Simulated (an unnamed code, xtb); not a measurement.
One start, two levels: Ge2H10Si2 (intended: SMILES [GeH3][SiH2][SiH2][GeH3]), torsions set: Ge1-Si2-Si3-Ge4 = -60 deg, H5-Ge1-Si2-Si3 = 0 deg, Si2-Si3-Ge4-H12 = 0 deg.

```xyz
14

Ge     2.0505    -0.6952    -0.7999
Si    -0.0580    -1.5222    -0.3344
Si    -1.5160     0.1668    -0.3315
Ge    -0.8931     1.6958     1.2874
H      1.9711     0.8393    -1.0033
H      2.9970    -1.0163     0.3847
H      2.5898    -1.3671    -2.0883
H     -0.0542    -2.1721     0.9843
H     -0.4406    -2.4956    -1.3677
H     -2.8590    -0.3482    -0.0269
H     -1.5196     0.8169    -1.6502
H      0.3913     1.1950     1.9956
H     -0.6235     3.0704     0.6242
H     -2.0355     1.8325     2.3259
```
Charge 0, spin multiplicity 1.

With GFN2-xTB (xtb 6.7.1) the first stationary point (first-order saddle, 33i cm⁻¹; C2, probably held by the symmetry of the start) lies 9.53 kcal/mol below the start; after following the imaginary mode down by a further 0.15 kcal/mol, the intended bonds are there; point group C1.

Question: What does PBE0/def2-TZVP, restricted (unnamed code) give from the same start?

Answer: The same connectivity: the first stationary point (minimum) lies 5.75 kcal/mol below the start; the intended bonds are there; point group C2.
Bond lengths (Å): Ge1–Si2 2.383, Ge1–H5 1.538, Ge1–H6 1.538, Ge1–H7 1.538, Si2–Si3 2.340, Si2–H8 1.490, Si2–H9 1.490, Si3–Ge4 2.383, Si3–H10 1.490, Si3–H11 1.490, Ge4–H12 1.538, Ge4–H13 1.538, Ge4–H14 1.538; angles (°): Si2–Ge1–H5 110.5, Si2–Ge1–H6 110.9, Si2–Ge1–H7 110.4, H5–Ge1–H6 108.4, H5–Ge1–H7 108.2, H6–Ge1–H7 108.4, Ge1–Si2–Si3 111.3, Ge1–Si2–H8 109.0, Ge1–Si2–H9 109.1, Si3–Si2–H8 109.3, Si3–Si2–H9 110.2, H8–Si2–H9 108.0, Si2–Si3–Ge4 111.3, Si2–Si3–H10 110.2 (the first ones only). PBE0: Another start of this set ends 0.18 kcal/mol lower at this level (same bonds; that end against this one: another conformation, Ge–Si–Si–Ge torsions 180° against 62°; C2h). Bonds are judged by distance (1.2 times the sum of covalent radii, 1.32 for bridging hydrogen, 1.5 where pieces are held stiffly; atoms across a flat four-ring of two O, N, S or halogen bridges, and doubly bridged s-block atoms, are not joined).
